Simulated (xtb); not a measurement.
C₅H₁₃O₃Si, charge -1, singlet, at a GFN2-xTB geometry (a state made from the parent by changing its charge), atoms displaced at random by about 0.05 Å a coordinate. Base run: GFN2-xTB (xtb 6.7.1).

Input for xtb:
```
$ xtb mol.xyz --gfn 2 --chrg -1 --opt --json

# file mol.xyz
22

C      2.94574388     0.82732011     1.57139896
C      1.81423750     1.05897444     0.68130214
O      0.95239670    -0.23872537     0.56241769
Si     0.11958596    -0.51842761    -0.81965125
C     -0.22585788    -2.35046921    -0.64871114
O      0.72626280     0.04746840    -2.16573496
O     -1.32106819     0.31919801    -0.52476400
C     -1.96610971     0.10537072     0.78257354
C     -2.96895494     1.33321978     0.94700223
H      3.40162578     1.68765153     1.77446849
H      2.59663850     0.49061906     2.60944283
H      3.62830347     0.00155112     1.21943738
H      2.12300899     1.25757124    -0.32964125
H      1.14625321     1.72894190     1.03481744
H      0.59308978    -2.94370952    -1.03144382
H     -0.41181973    -2.67076872     0.34269723
H     -1.10016508    -2.60880503    -1.24221126
H     -2.56996970    -0.84259869     0.78568511
H     -1.14488819     0.00680312     1.49526934
H     -3.70699230     1.27280056     0.15071093
H     -3.44442821     1.17102045     1.92167279
H     -2.41698959     2.29036374     0.97349228
```

Base: optimiser steps 9.

A changed run: ΔE vs base (kcal/mol) -51.72; optimiser steps 17.

Question: Which change was made?
A. alpb = thf
B. opt level = tight
C. opt level = crude
D. opt level = vtight
E. opt level = lax

Answer: A, alpb = thf
